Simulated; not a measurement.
Reactions of C₃H₆AlF (`C[C]([AlH2])=CF`).

Isolated molecules relaxed with PBE0-D4/def2-TZVP; ΔE leaves out vibrations. CCSD(T)/CBS adds triple-zeta CCSD(T) − MP2 to the extrapolated MP2 energy (def2 sets, frozen cores). This one scheme is used for every species, atoms too. Double bonds are as drawn, so ΔE can hold a change between cis and trans. Functionals use def2-TZVPP. B3LYP here is the variant with VWN-RPA as its local correlation; programs differ in this. Open shells (•) are unrestricted, without spin–orbit coupling. Spin–orbit coupling would lower the free atoms: a little for Al, C, F. For Br, Ge, Se outer-core shells are correlated without core-valence functions, so the limit isn't a true one: a few kJ/mol of doubt a bond, and 10 to 20 or more in all where bonds break to atoms. Scalar relativity is left out up to krypton. Each species was taken in one conformer, which may not be the lowest.

| reaction | r2SCAN-D4 (kcal/mol) | PBE-D4 (kcal/mol) | MP2/CBS(def2) (kcal/mol) | B3LYP-D4 (kcal/mol) | CCSD(T)/CBS(def2) (kcal/mol) |
| --- | --- | --- | --- | --- | --- |
| `C/[C]([AlH2])=C\F` + `CC1=C(F)C1` → `CC1=[C]([AlH2])C1` + `C/C(F)=C\F` | -9.8 | -8.0 | -9.6 | -10.0 | -10.1 |
| `C/[C]([AlH2])=C\F` + H–F → `F/C=[C](\F)[AlH2]` + CH₄ | 10.5 | 10.9 | 17.7 | 10.5 | 14.7 |
| `C/[C]([AlH2])=C\F` → `F[C@H]1C[C@@H]1[AlH2]` | 11.8 | 11.8 | 10.6 | 14.5 | 12.4 |
| `C/[C]([AlH2])=C\F` + H₂ → `F/C=[CH]/[AlH2]` + CH₄ | -16.0 | -15.0 | -15.1 | -16.5 | -16.1 |
| `C/[C]([AlH2])=C\F` + `[SiH3][SeH]` → `[AlH2][Se][SiH3]` + `C/C=C\F` | -28.0 | -27.2 | -29.2 | -27.3 | -28.7 |
| `C/[C]([AlH2])=C\F` → Al• + 3 C• + F• + 6 H• | 979.0 | 995.4 | 989.6 | 974.6 | 973.6 |
| `C/[C]([AlH2])=C\F` + H₂ → `[AlH3]` + `C/C=C\F` | 1.4 | 1.4 | 2.1 | -0.3 | 0.1 |
| `C/[C]([AlH2])=C\F` + `CCCCl` → `C[CH]([AlH2])CCl` + `C/C=C\F` | 8.9 | 8.1 | 8.7 | 8.4 | 8.4 |
| `C/[C]([AlH2])=C\F` → `F/C=[CH]/[AlH2]` + `[CH2]` (triplet) | 99.1 | 106.3 | 107.5 | 102.6 | 104.2 |
| `C/[C]([AlH2])=C\F` + `[GeH3][CH2]CBr` → `[AlH2][CH2][CH2][GeH3]` + `C/C(Br)=C\F` | 10.1 | 9.1 | 9.8 | 10.0 | 9.9 |

Largest T1 diagnostic: 0.018, for Al•.

Wall times of runs on species here (2 to 13 atoms): PBE-D4/def2-TZVPP single point (20 runs), 0.1 to 4.6 s each on 2 to 4 threads; B3LYP-D4/def2-TZVPP single point (20 runs), 0.1 to 9.5 s each on 2 to 4 threads; PBE0-D4/def2-TZVP relaxation (20 runs), 0.15 to 78 s each on 2 to 4 threads, plus one NVIDIA H100 GPU for one of the runs; PBE0-D4/def2-TZVP vibrational analysis (14 runs), 0.15 s to 3.3 min each on 2 to 4 threads. They ran on various AMD EPYC and Arm Neoverse processors (where recorded). Some hosts and some GPUs were shared, and the program was a development build.
